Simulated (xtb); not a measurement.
xtb input (GFN2-xTB):

```bash
xtb mol.xyz --gfn 2 --sp --chrg -1 --uhf 1
```
mol.xyz:
```
3

Se    -0.00483803    -0.00060100     0.68657595
Cl     1.11237023     1.27416554    -0.67765679
Cl    -1.10269418    -1.27296353    -0.69549512
```

Output:

```
-----------------------------------------------------------
     |                   =====================                   |
     |                           x T B                           |
     |                   =====================                   |
     |                         S. Grimme                         |
     |          Mulliken Center for Theoretical Chemistry        |
     |                    University of Bonn                     |
      -----------------------------------------------------------

   xtb is free software: you can redistribute it and/or modify it under
   the terms of the GNU Lesser General Public License as published by
   the Free Software Foundation, either version 3 of the License, or
   (at your option) any later version.

   xtb is distributed in the hope that it will be useful,
   but WITHOUT ANY WARRANTY; without even the implied warranty of
   MERCHANTABILITY or FITNESS FOR A PARTICULAR PURPOSE.  See the
   GNU Lesser General Public License for more details.

   Cite this work as:
   * C. Bannwarth, E. Caldeweyher, S. Ehlert, A. Hansen, P. Pracht,
     J. Seibert, S. Spicher, S. Grimme, WIREs Comput. Mol. Sci., 2020, 11,
     e01493. DOI: 10.1002/wcms.1493

   for GFN2-xTB:
   * C. Bannwarth, S. Ehlert and S. Grimme., J. Chem. Theory Comput., 2019,
     15, 1652-1671. DOI: 10.1021/acs.jctc.8b01176
   for GFN1-xTB:
   * S. Grimme, C. Bannwarth, P. Shushkov, J. Chem. Theory Comput., 2017,
     13, 1989-2009. DOI: 10.1021/acs.jctc.7b00118
   for GFN0-xTB:
   * P. Pracht, E. Caldeweyher, S. Ehlert, S. Grimme, ChemRxiv, 2019, preprint.
     DOI: 10.26434/chemrxiv.8326202.v1
   for GFN-FF:
   * S. Spicher and S. Grimme, Angew. Chem. Int. Ed., 2020, 59, 15665-15673.
     DOI: 10.1002/anie.202004239

   for ALPB and GBSA implicit solvation:
   * S. Ehlert, M. Stahn, S. Spicher, S. Grimme, J. Chem. Theory Comput.,
     2021, 17, 4250-4261. DOI: 10.1021/acs.jctc.1c00471

   for ddCOSMO and CPCM-X implicit solvation:
   * M. Stahn, S. Ehlert, S. Grimme, J. Phys. Chem. A,
     2023, XX, XXXX-XXXX. DOI: 10.1021/acs.jpca.3c04382

   for DFT-D4:
   * E. Caldeweyher, C. Bannwarth and S. Grimme, J. Chem. Phys., 2017,
     147, 034112. DOI: 10.1063/1.4993215
   * E. Caldeweyher, S. Ehlert, A. Hansen, H. Neugebauer, S. Spicher,
     C. Bannwarth and S. Grimme, J. Chem. Phys., 2019, 150, 154122.
     DOI: 10.1063/1.5090222
   * E. Caldeweyher, J.-M. Mewes, S. Ehlert and S. Grimme, Phys. Chem. Chem. Phys.
     2020, 22, 8499-8512. DOI: 10.1039/D0CP00502A

   for sTDA-xTB:
   * S. Grimme and C. Bannwarth, J. Chem. Phys., 2016, 145, 054103.
     DOI: 10.1063/1.4959605

   in the mass-spec context:
   * V. Asgeirsson, C. Bauer and S. Grimme, Chem. Sci., 2017, 8, 4879.
[...]
       ...                                ...                  ...
        27                          0.9679324              26.3388
      -------------------------------------------------------------
                  HL-Gap            0.0008842 Eh            0.0241 eV
             Fermi-level           -0.1202005 Eh           -3.2708 eV

 SCC (total)                   0 d,  0 h,  0 min,  0.009 sec
 SCC setup                      ...        0 min,  0.000 sec (  2.379%)
 Dispersion                     ...        0 min,  0.000 sec (  0.581%)
 classical contributions        ...        0 min,  0.000 sec (  0.401%)
 integral evaluation            ...        0 min,  0.001 sec ( 15.168%)
 iterations                     ...        0 min,  0.005 sec ( 59.602%)
 molecular gradient             ...        0 min,  0.002 sec ( 19.263%)
 printout                       ...        0 min,  0.000 sec (  2.300%)

         :::::::::::::::::::::::::::::::::::::::::::::::::::::
         ::                     SUMMARY                     ::
         :::::::::::::::::::::::::::::::::::::::::::::::::::::
         :: total energy             -12.517356694025 Eh    ::
         :: gradient norm              0.102329405224 Eh/a0 ::
         :: HOMO-LUMO gap              0.024059549632 eV    ::
         ::.................................................::
         :: SCC energy               -12.519449292660 Eh    ::
         :: -> isotropic ES            0.102068671953 Eh    ::
         :: -> anisotropic ES         -0.013448052045 Eh    ::
         :: -> anisotropic XC         -0.014811169944 Eh    ::
         :: -> dispersion             -0.002683912654 Eh    ::
         :: repulsion energy           0.002092598635 Eh    ::
         :: add. restraining           0.000000000000 Eh    ::
         :: total charge              -1.000000000000 e     ::
         :::::::::::::::::::::::::::::::::::::::::::::::::::::

           -------------------------------------------------
          |                Property Printout                |
           -------------------------------------------------

    * Orbital Energies and Occupations

         #    Occupation            Energy/Eh            Energy/eV
      -------------------------------------------------------------
         1        2.0000           -0.8982700             -24.4432
         2        2.0000           -0.8966129             -24.3981
         3        2.0000           -0.5703871             -15.5210
         4        2.0000           -0.3073033              -8.3621
         5        2.0000           -0.2916571              -7.9364
         6        2.0000           -0.2762988              -7.5185
         7        2.0000           -0.2638799              -7.1805
         8        2.0000           -0.2619724              -7.1286
         9        2.0000           -0.2568169              -6.9883
Note: The following floating-point exceptions are signalling: IEEE_UNDERFLOW_FLAG IEEE_DENORMAL
normal termination of xtb
        10        2.0000           -0.1902492              -5.1769
        11        0.6143           -0.0971456              -2.6435 (HOMO)
        12        0.3857           -0.0962614              -2.6194 (LUMO)
        13                          0.1711200               4.6564
        14                          0.1858606               5.0575
        15                          0.1886559               5.1336
        16                          0.1961839               5.3384
        17                          0.1963802               5.3438
        18                          0.1966905               5.3522
        19                          0.1968299               5.3560
        20                          0.1988614               5.4113
        21                          0.2136387               5.8134
        22                          0.2180184               5.9326
       ...                                ...                  ...
        27                          0.9679324              26.3388
      -------------------------------------------------------------
                  HL-Gap            0.0008842 Eh            0.0241 eV
             Fermi-level           -0.1202005 Eh           -3.2708 eV

     #   Z          covCN         q      C6AA      α(0)
     1  34 Se       1.770    -0.499   253.062    27.721
     2  17 Cl       0.886    -0.250   107.069    15.830
     3  17 Cl       0.886    -0.250   107.069    15.830

 Mol. C6AA /au·bohr⁶  :       1335.273275
 Mol. C8AA /au·bohr⁸  :      71505.426573
 Mol. α(0) /au        :         59.381195

Wiberg/Mayer (AO) data.
largest (>0.10) Wiberg bond orders for each atom

 ---------------------------------------------------------------------------
     #   Z sym  total        # sym  WBO       # sym  WBO       # sym  WBO
 ---------------------------------------------------------------------------
     1  34 Se   2.014 --     2 Cl   1.007     3 Cl   1.007
     2  17 Cl   1.047 --     1 Se   1.007
     3  17 Cl   1.047 --     1 Se   1.007
 ---------------------------------------------------------------------------

Topologies differ in total number of bonds
Writing topology from bond orders to xtbtopo.mol

molecular dipole:
                 x           y           z       tot (Debye)
 q only:       -0.000      -0.000       0.002
   full:       -0.003      -0.000       0.467       1.187
molecular quadrupole (traceless):
                xx          xy          yy          xz          yz          zz
 q only:        0.098      -3.784      -0.962      -0.009      -0.028       0.864
  q+dip:        0.428      -8.019      -1.819      -0.014      -0.059       1.391
   full:       -0.006      -7.277      -2.046      -0.021      -0.055       2.052

           -------------------------------------------------
          | TOTAL ENERGY              -12.517356694025 Eh   |
          | GRADIENT NORM               0.102329405224 Eh/α |
          | HOMO-LUMO GAP               0.024059549632 eV   |
           -------------------------------------------------

------------------------------------------------------------------------
------------------------------------------------------------------------
 total:
 SCF:
```
